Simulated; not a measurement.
Lr101+, configuration [He].

Calculated with a radial shooting solver on a logarithmic mesh with Libxc functionals: non-relativistic Kohn-Sham, LB94 model potential, spin-polarised, spherical densities, point nucleus; relativity is left out, which matters for an element this heavy.

Energy parts (eV):
part                  energy
kinetic            286753.22
electron-nucleus  -575435.08
Hartree              3490.03
(The LB94 potential has no energy functional, so no total or exchange-correlation energy is given.)

Orbitals (lengths in bohr, moments of r in powers of bohr; <r^-3> diverges for s and p1/2; r(90%) holds 90 % of the orbital's charge):
orbital  occ.  eigenvalue (eV)  <r^-3>  r(90%)
1s          2        -142353.9       -  0.0260

The highest occupied level is 1s at -142354 eV. The density falls to 0.001 e/bohr^3 at r = 0.10 bohr. Summed over all electrons, <r^2> = 0.0005705 bohr^2, which gives a Langevin (diamagnetic) susceptibility term of -0.000452 x 10^-6 cm^3/mol. For comparison, the ionisation energy in NIST's Atomic Spectra Database is 170116 eV (theoretical). In exact Kohn-Sham theory the highest level is minus the ionisation energy, but local and semilocal functionals leave it too shallow, through self-interaction and a potential that decays too fast; potentials with the right tail come closer. The electron density at the nucleus is 6.907e+05 e/bohr^3.

The calculation behind this took 0.05 s on one thread (processor not recorded).
